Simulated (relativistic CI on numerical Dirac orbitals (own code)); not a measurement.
**Electric-dipole lines of Md LVII**

These numbers are calculated, not measured: Dirac-Coulomb-Breit CI, KLI orbitals optimised for each configuration, QED by a radiative potential, unscaled Slater integrals (own radial code, finite nucleus).

CI space (outside the closed core [Ar] 3d10): 4s2 4p6 4d9, 4s2 4p6 4d8 4f, 4s2 4p5 4d10, 4s2 4p5 4d9 4f, 4s 4p6 4d10, 4s 4p6 4d9 4f, 4s2 4p6 4d8 5s, 4s2 4p6 4d7 4f 5s, 4s2 4p6 4d8 5p, 4s2 4p5 4d9 5s, 4s2 4p6 4d8 5f, 4s2 4p6 4d7 5s 5p, 4p6 4d10 4f, 4s2 4p5 4d9 5d, 4s 4p6 4d9 5s, 4s2 4p6 4d8 6p, 4p6 4d10 5p, 4p6 4d9 4f2, 4p6 4d8 4f3, 4p5 4d10 4f2, 4p5 4d9 4f3, 4p6 4d8 4f2 5s, 4p6 4d10 5s, 4p5 4d10 4f 5s, 4p6 4d9 5s2, 4p6 4d8 4f 5s2, 4p5 4d10 5s2, 4p5 4d9 4f 5s2. Double excitations out of closed p, d and f shells are left out; levels of such configurations are missing from the list, as are those of other unlisted configurations, and high levels can miss mixing partners. These lack a partner that the ground configuration has and come out too high: 4s2 4p6 4d8 5p, 4s2 4p5 4d9 5s, 4s2 4p6 4d8 5f, 4s2 4p5 4d9 5d, 4s2 4p6 4d8 6p.

```tsv
λ vac (Å)	Lower	Upper	A (s⁻¹)	gf	Branching (%)
8.9674	4s2 4p6 4d9 2D_5/2 [1]	4s2 4p5 4d9 5s 2F°_7/2 [322]	9.90e+12	9.55e-01	91.4
10.453	4s2 4p6 4d9 2D_5/2 [1]	4s2 4p6 4d8 5p 2F°_7/2 [189]	1.03e+13	1.35e+00	99.5
15.838	4s2 4p6 4d9 2D_3/2 [2]	4s2 4p5 4d10 2P°_1/2 [159]	2.68e+13	2.01e+00	100.0
15.901	4s2 4p6 4d8 4f 2K°_15/2 [54]	4s2 4p5 4d9 4f 2I_13/2 [204]	1.44e+13	7.65e+00	60.5
15.917	4s2 4p6 4d8 4f 2K°_13/2 [37]	4s2 4p5 4d9 4f 2I_11/2 [193]	1.46e+13	6.64e+00	61.5
26.008	4s2 4p6 4d9 2D_5/2 [1]	4s2 4p6 4d8 4f 2D°_3/2 [71]	4.00e+12	1.62e+00	81.7
26.103	4s2 4p6 4d9 2D_5/2 [1]	4s2 4p6 4d8 4f 2P°_3/2 [70]	8.16e+12	3.33e+00	94.4
26.276	4s2 4p6 4d9 2D_5/2 [1]	4s2 4p6 4d8 4f 2D°_5/2 [69]	5.87e+12	3.65e+00	93.9
26.362	4s2 4p6 4d9 2D_5/2 [1]	4s2 4p6 4d8 4f 2F°_7/2 [68]	1.00e+13	8.35e+00	100.0
26.461	4s2 4p6 4d9 2D_3/2 [2]	4s2 4p6 4d8 4f 2F°_5/2 [84]	9.98e+12	6.29e+00	100.0
26.520	4s2 4p6 4d9 2D_5/2 [1]	4s2 4p6 4d8 4f 2D°_5/2 [67]	3.97e+12	2.51e+00	87.7
26.804	4s2 4p6 4d9 2D_3/2 [2]	4s2 4p6 4d8 4f 2D°_3/2 [82]	8.58e+12	3.70e+00	100.0
30.490	4s2 4p6 4d8 4f 4I°_15/2 [15]	4s2 4p5 4d9 4f 4H_13/2 [116]	3.68e+12	7.18e+00	79.6
30.526	4s2 4p6 4d8 4f 2I°_13/2 [6]	4s2 4p5 4d9 4f 2H_11/2 [101]	3.79e+12	6.36e+00	82.6
30.599	4s2 4p6 4d8 4f 4H°_13/2 [18]	4s2 4p5 4d9 4f 4G_11/2 [118]	2.77e+12	4.66e+00	64.1
30.601	4s2 4p6 4d8 4f 4F°_7/2 [5]	4s2 4p5 4d9 4f 4F_5/2 [97]	2.09e+12	1.76e+00	50.6
30.707	4s2 4p6 4d8 4f 4H°_11/2 [9]	4s2 4p5 4d9 4f 4G_9/2 [102]	3.26e+12	4.60e+00	73.3
30.816	4s2 4p6 4d8 4f 4G°_9/2 [7]	4s2 4p5 4d9 4f 4F_7/2 [99]	2.87e+12	3.27e+00	69.3
32.698	4s2 4p6 4d9 2D_5/2 [1]	4s2 4p6 4d8 4f 2G°_7/2 [26]	8.78e+11	1.13e+00	100.0
32.705	4s2 4p6 4d8 4f 2I°_13/2 [6]	4s2 4p5 4d9 4f 2I_13/2 [87]	8.45e+11	1.90e+00	81.8
```

Terms are leading LS components. Brackets give the number of a level in order of energy, since labels repeat. The list gives strong lines, with weight on those to low levels, without lines whose two gauges differ by over a factor of 2.5, among the lowest 400 of 6322 levels, so that lines to higher ones, which can be the strongest, are missing. Levels whose partners in the same complex of configurations lie outside the list can be far off, and so can their lines. Rates are taken at the computed energies, electric ones in the length gauge.

At this charge energies of transitions that change n are usually good to better than 1 %, and those within a shell (Δn = 0) to a few per cent.

LS names give the leading component of a level, which can be under half, so a name can repeat, a term be missing and a line seem to break the LS rules.

The run behind this took 6.9 s of wall time on one thread of AMD EPYC 7B13 (Zen 3). The host was shared, so the time is rough.
